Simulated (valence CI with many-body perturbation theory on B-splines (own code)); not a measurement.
# Rf XXXIV in brief

Method: relativistic CI+MBPT: three valence electrons over a frozen Dirac-Fock core [Xe] 4f14, radial functions for each j: 9 s, 9 p, 10 d, 8 f, 5 g, 3 h, 1 i, with the one-electron correlation potential Σ1, the two-electron term Σ2, the three-electron term Σ3, Breit, model QED; selected CI, second order for the rest (own B-spline code, finite nucleus).

No measured spectrum was set against this ion. As an estimate, large intervals hold to a few tenths of a per cent, small ones and those within an open d or f shell to about a per cent. Only levels of the ground parity were solved; by the run's estimate the other parity begins above the list, which can be wrong where configurations are misplaced.

Levels are named by their leading jj configuration (3d3/2^4 stands for four electrons in 3d with j = 3/2), which in mixed levels can hold well under half, so a name can repeat and another be missing.

Rates and lifetimes use the calculated energies. Strong lines usually hold to 10 to 20 %, long lifetimes can be off by a factor of two.

Q: What is the ground level?

A: (5d3/2^3) J=3/2, composition 42 % 5d3 4F + 40 % 5d3 2D + 12 % 5d3 2P, g = 0.741.

Q: How well does LS coupling describe the low levels?

A: Among the lowest 19 levels the leading LS term, summed over configurations, holds 57 % on average. For single configurations the figures are 57 % in LS and 99 % in jj coupling. Terms mix most in the J = 3/2 level at 24.242 eV, where the leading one holds 38 %.

Q: What is the ionisation energy?

A: 1074.9 eV; NIST lists 1073 ± 5 eV (theoretical).

Q: Name the longest-lived excited levels whose lifetime is computed, and their main decay.

A: (5d3/2^2 5d5/2) J=9/2 at 25.774 eV lives 7660 s, mostly by E2 to (5d3/2^2 5d5/2) J=5/2.

Run time: the calculation behind this took 58 s (wall time) on one thread of Intel Xeon 6975P-C (Granite Rapids). The host was shared, so the time is rough.
